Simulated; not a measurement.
Computed with an electronic-structure code on PBE0-D4/def2-TZVP structures; ΔE is electronic, products minus reactants. CBS: MP2 limit from def2 TZ/QZ plus the TZ coupled-cluster correction, frozen cores. This one scheme is used for every species. Functionals use def2-TZVPP. For Ti outer-core shells are correlated without core-valence functions, which leaves a few kJ/mol of doubt a bond. Scalar relativity is left out up to krypton. Each species was taken in one conformer, which may not be the lowest.

Reaction (redistribution): `OB(O)O` + `C[SiH2][S][Ti]([Cl])([Cl])[Cl]` → `C[SiH2]SB(O)O` + `[OH][Ti]([Cl])([Cl])[Cl]`

`OB(O)O`:

Z-matrix (Å, degrees):
```
B
O 1 1.366
O 1 1.366 2 120.0
O 1 1.366 2 120.0 3 180.0
H 2 0.960 1 112.2 3 -0.0
H 3 0.960 1 112.2 2 180.0
H 4 0.960 1 112.2 2 0.0
```

`C[SiH2][S][Ti]([Cl])([Cl])[Cl]`:

Z-matrix (Å, degrees):
```
Si
S 1 2.168
Ti 1 3.441 2 39.1
C 1 1.860 2 113.3 3 47.9
H 1 1.483 2 107.3 3 -76.4
H 1 1.485 2 102.9 3 167.8
Cl 3 2.179 1 99.0 2 110.9
Cl 3 2.178 1 78.5 2 -141.2
Cl 3 2.168 1 141.3 2 -29.7
H 4 1.092 1 110.9 2 52.5
H 4 1.091 1 111.8 2 -68.8
H 4 1.094 1 108.7 2 171.8
```

`C[SiH2]SB(O)O`:

```xyz
13

C     1.006    1.152    1.347
Si   -0.061   -0.369    1.456
S     0.200   -1.684   -0.229
B    -0.510   -0.665   -1.568
O    -0.968    0.590   -1.312
O    -0.590   -1.146   -2.842
H     0.724    1.748    0.479
H     2.059    0.878    1.259
H     0.882    1.763    2.246
H    -1.496   -0.019    1.599
H     0.345   -1.216    2.609
H    -1.332    1.007   -2.099
H    -0.260   -2.040   -2.944
```

`[OH][Ti]([Cl])([Cl])[Cl]`:

Z-matrix (Å, degrees):
```
Ti
Cl 1 2.180
Cl 1 2.179 2 110.3
O 1 1.745 2 109.5 3 120.1
Cl 1 2.179 2 110.3 3 -119.8
H 4 0.958 1 146.7 2 179.4
```

```json
{"level": "r2SCAN-D4", "ΔE (kJ/mol)": "43.4"}
{"level": "B2PLYP", "ΔE (kJ/mol)": "51.3"}
{"level": "SCS-MP2/def2-TZVPP", "ΔE (kJ/mol)": "56.9"}
{"level": "CCSD/def2-TZVPP", "ΔE (kJ/mol)": "40.4"}
```

Q: What does CCSD(T)/CBS give? (Best estimate.)

A: The calculation gave: +53.7 kJ/mol. The listed levels differ from it by -10.3, -2.4, 3.2, -13.3 kJ/mol.

Largest T1 diagnostic among the species: 0.024, so the coupled-cluster value is less sure than usual.

In def2-TZVPP, CCSD(T) changes the Hartree–Fock value by +20.5 kJ/mol (the triples alone add +9.8 kJ/mol) and MP2 changes it by +36.1 kJ/mol. The D4 term adds +10.9 kJ/mol with B3LYP and +6.5 kJ/mol with PBE0; it sums over pairs of atoms, weighted by their polarisabilities, and B3LYP, whose exchange is more repulsive, gets the larger term.

B3LYP here is the variant with VWN-RPA as its local correlation; programs differ in this.

CCSD(T)/CBS has its own doubt, a few kJ/mol and more with outer-core shells, so smaller differences from it don't rank the levels.

Wall times of runs on species here (6 to 13 atoms): PBE0-D4/def2-TZVPP single point (4 runs), 1.3 to 7 s each on 2 to 4 threads, plus one NVIDIA H100 GPU for 2 of the runs; r2SCAN-D4/def2-TZVPP single point (4 runs), 2 to 4.8 s each on 2 to 4 threads, plus one NVIDIA H100 GPU for 2 of the runs; CCSD(T)/def2-TZVPP single point (4 runs), 3.5 s to 1.7 min each on 2 to 4 threads, plus one NVIDIA H100 GPU for 3 of the runs; PBE0-D4/def2-TZVP relaxation (4 runs), 8.5 to 35 s each on 2 to 4 threads, plus one NVIDIA H100 GPU for 2 of the runs; PBE0-D4/def2-TZVP vibrational analysis (2 runs), 77 s to 3.6 min each on 3 to 4 threads, plus one NVIDIA H100 GPU for one of the runs. They ran on AMD EPYC 7R13 or Intel Xeon Platinum 8488C (where recorded). Some hosts and some GPUs were shared with other jobs. The program was a development build.
